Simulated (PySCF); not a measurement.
CH6B2O.
SMILES with atom numbers: `[BH2:1][CH2:2][O:3][BH2:4]` (hydrogens: H5, H6 on B1; H7, H8 on C2; H9, H10 on B4)

Geometry (PBE0-D3(BJ)/def2-SVP, Å), atoms numbered from 1 in this order:
```xyz
10
CH6B2O angstrom
B      1.7097    0.1241    0.2492
C      0.3805   -0.0424   -0.5405
O     -0.7364    0.6688   -0.0479
B     -1.8332    0.0740    0.4347
H      2.6863   -0.4463   -0.1780
H      1.7839    0.7895    1.2531
H      0.5745    0.2817   -1.5832
H      0.1579   -1.1277   -0.6252
H     -2.7123    0.7939    0.8459
H     -1.9158   -1.1398    0.4440
```

Method used: PySCF, PBE0-D3(BJ)/def2-SVP geometry optimisation, gas phase.

Masses are those of the commonest isotopes; rigid-rotor values at the optimised geometry. The values belong to one conformer with, in the numbering `[BH2:1][CH2:2][O:3][BH2:4]`, H–B1–C2–O3 -178° and 2°, B1–C2–O3–B4 -115°, C2–O3–B4–H 179° and -1°.

(1) What are A, B and C (GHz)?

(2) What kind of rotor is it?

(3) What does the inertial defect say?

(4) Give the other two planar moments, Paa and Pbb, and the rms extents of the mass along the axes.

(5) List the rotational levels J(Ka,Kc) to J = 3 (cm⁻¹).

(6) Which types of transition are allowed, and where do some lines up to J = 5 fall?

(7) Estimate the classical rotational partition function at 10 K, 25 K and 100 K.

Results:

(1) Ia = 19.83, Ib = 109.69, Ic = 113.15 u·Å²; 505379 MHz·u·Å²/I gives 25491, 4607 and 4466 MHz, that is A = 25.491, B = 4.6074, C = 4.4663 GHz.

(2) A near-prolate asymmetric top; Ray's κ = -0.987.

(3) Not planar: Δ = Ic − Ia − Ib = -16.36 u·Å². For a rigid frame Δ = −2 Σ m c², so Σ m c² = 8.18 u·Å² lies off the ab plane: 3.73 from hydrogen and 4.46 from heavier atoms. The atom farthest from that plane is 1.42 Å away.

(4) Paa = Σ m a² = (Ib + Ic − Ia)/2 = 101.51 and Pbb = Σ m b² = (Ia + Ic − Ib)/2 = 11.65 u·Å². With the mass M = 56.06 u, the rms extents √(P/M) along a, b and c are 1.35, 0.46, 0.38 Å.

(5) Above 0(0,0):
J = 1: 1(0,1) 0.3027, 1(1,1) 0.9993, 1(1,0) 1.0040
J = 2: 2(0,2) 0.9080, 2(1,2) 1.5999, 2(1,1) 1.6140, 2(2,1) 3.7038, 2(2,0) 3.7038
J = 3: 3(0,3) 1.8159, 3(1,3) 2.5008, 3(1,2) 2.5290, 3(2,2) 4.6118, 3(2,1) 4.6119, 3(3,1) 8.1065, 3(3,0) 8.1065
Those of J = 1 are B + C, A + C and A + B.

(6) The dipole components are |μa| = 1.28 D, |μb| = 1.08 D, |μc| = 0.34 D. Intensities carry the squares of the components, which stand as 1.00 : 0.72 : 0.07 (a : b : c). Some of the stronger lines:

```csv
type,branch,"J(Ka,Kc)",MHz,lower level (cm⁻¹)
a,Q,"4(1,3) ← 4(1,4)",1410,3.702
a,R,"1(0,1) ← 0(0,0)",9074,0.000
a,R,"2(1,2) ← 1(1,1)",18006,0.999
b,Q,"1(1,0) ← 1(0,1)",21024,0.303
a,R,"4(1,4) ← 3(1,3)",36011,2.501
a,R,"4(2,3) ← 3(2,2)",36294,4.612
a,R,"5(4,2) ← 4(4,1)",45370,14.210
b,R,"4(1,4) ← 3(0,3)",56545,1.816
b,Q,"4(2,3) ← 4(1,4)",63568,3.702
b,Q,"5(2,4) ← 5(1,5)",63922,5.203
b,R,"2(2,0) ← 1(1,1)",81080,0.999
b,R,"3(2,1) ← 2(1,2)",90298,1.600
b,Q,"4(3,2) ← 4(2,3)",104771,5.822
b,R,"5(2,4) ← 4(1,3)",107524,3.749
b,R,"5(2,3) ← 4(1,4)",108960,3.702
b,R,"3(3,0) ← 2(2,1)",131990,3.704
b,Q,"5(4,2) ← 5(3,3)",146674,10.831
b,R,"4(4,0) ← 3(3,1)",182971,8.106
```

(7) Point group C1, symmetry number σ = 1; q = (√π/σ)·√((kT/h)³/(ABC)), k/h = 20836.6 MHz/K: 233 at 10 K, 920 at 25 K, 7360 at 100 K.

Stationary, but not proved a minimum. Zero-point vibration and centrifugal distortion are left out. Quadrupole hyperfine structure (11B) is left out.

The PBE0-D3(BJ)/def2-SVP geometry optimisation behind this (10 atoms in its input) needed 12 s (wall time) on one thread of Arm Neoverse V1, with a peak memory of 0.35 GiB. The host was shared, so the time is rough.
